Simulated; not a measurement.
Species: Eu2+. Configuration: [Kr] 4d10 4f7 5s2 5p5 5d1 (not the ground configuration).

Method: Dirac Kohn-Sham, HCTH/407, spin-unpolarised, spherical densities, finite nucleus; open shells fill j = l - 1/2 first; Fermi nuclear charge, rms radius 5.1115 fm; computed with a radial shooting solver on a logarithmic mesh with Libxc functionals.

Energy parts (hartree):
part                       energy
total                 -10856.4908
kinetic                11801.4050
electron-nucleus      -26603.4146
Hartree                 4195.0866
exchange-correlation    -249.5678

Orbitals (lengths in bohr, moments of r in powers of bohr; <r^-3> diverges for s and p1/2):
orbital  occ.  eigenvalue (hartree)  <r^-3>   <1/r>      <r>
1s1/2       2             -1775.623       -   70.18  0.02233
2s1/2       2             -292.2460       -   16.72  0.09460
2p1/2       2             -277.4262       -   16.70  0.07906
2p3/2       4             -253.6120    9388   14.82  0.08578
3s1/2       2             -64.80602       -   6.089   0.2491
3p1/2       2             -58.38539       -   6.007   0.2386
3p3/2       4             -53.52368    1978   5.532   0.2515
3d3/2       4             -42.38900   331.8   5.411   0.2233
3d5/2       6             -41.32839   296.1   5.292   0.2273
4s1/2       2             -13.34834       -   2.540   0.5659
4p1/2       2             -10.86268       -   2.434   0.5787
4p3/2       4              -9.78953   437.5   2.273   0.6081
4d3/2       4              -5.68900   61.90   2.054   0.6472
4d5/2       6              -5.49601   54.50   2.014   0.6576
4f5/2       6              -0.71925   7.208   1.449   0.9199
4f7/2       1              -0.69571   6.943   1.430   0.9341
5s1/2       2              -2.23139       -  0.9720    1.369
5p1/2       2              -1.55442       -  0.8588    1.532
5p3/2       3              -1.40821   58.89  0.8035    1.622
5d3/2       1              -0.55843   3.921  0.5315    2.425
5d5/2       0              -0.54651   3.399  0.5200    2.475
6s1/2       0              -0.55138       -  0.3595    3.505
6p1/2       0              -0.41614       -  0.3080    4.060
6p3/2       0              -0.39704   7.969  0.2971    4.207

The highest occupied level is 5d3/2 at -15.196 eV. Summed over all electrons, <r^2> = 42.63 bohr^2, which gives a Langevin (diamagnetic) susceptibility term of -33.8 x 10^-6 cm^3/mol. The electron density at the nucleus is 5.784e+05 e/bohr^3. The density falls to 0.001 e/bohr^3 at r = 3.77 bohr.

The calculation behind this needed 0.22 s of wall time on one thread (processor not recorded).
